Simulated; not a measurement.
Consider the formal exchange of groups at the In–F bond: `[F][In]([Br])[Br]` + `CC(O)Cl` → `[CH3][In]([Br])[Br]` + `OC(F)Cl`.

Calculated with an electronic-structure code (gas phase, PBE0-D4/def2-TZVP geometries, no zero-point term in ΔE). CBS: MP2 limit from def2 TZ/QZ plus the TZ coupled-cluster correction, frozen cores. Functionals use def2-TZVPP. Elements past krypton have def2 core potentials. For Br, In outer-core shells are correlated without core-valence functions, which leaves a few kJ/mol of doubt a bond. Scalar relativity is left out up to krypton. One conformer a species, not always the lowest.

```
              species  BLYP energy (Eh)
  `[F][In]([Br])[Br]`       -5438.47872
            `CC(O)Cl`        -614.66634
`[CH3][In]([Br])[Br]`       -5378.47149
            `OC(F)Cl`        -674.64865
```

Work out ΔE.

ΔE = (-5378.47149) + (-674.64865) − (-5438.47872) − (-614.66634) = 0.02492 Eh = +65.4 kJ/mol. CCSD(T)/CBS gives +72.5 kJ/mol.

Largest T1 diagnostic among the species: 0.012.

In def2-TZVPP, CCSD(T) changes the Hartree–Fock value by −7.6 kJ/mol (the triples alone add −0.5 kJ/mol) and MP2 changes it by −6.6 kJ/mol. Leaving LDA and LC-ωPBE aside and taking each functional with its dispersion term where it has one, the values, not all of them listed here, spread over 13.6 kJ/mol, from HSE06-D4 to B97M-V. LDA lies −11.4 kJ/mol from PBE without D4.

Wall times of runs on species here (4 to 9 atoms): LC-wPBE/def2-TZVPP single point (3 runs), 1.2 to 4.6 s each; B97M-V/def2-TZVPP single point (4 runs), 3.9 to 19 s each; PBE0-D4/def2-TZVP relaxation (4 runs), 12 to 38 s each; CCSD(T)/def2-TZVPP single point (4 runs), 29 s to 2.5 min each. They ran on 2 to 4 threads of various AMD EPYC and Arm Neoverse processors. The hosts were shared, and the program was a development build.
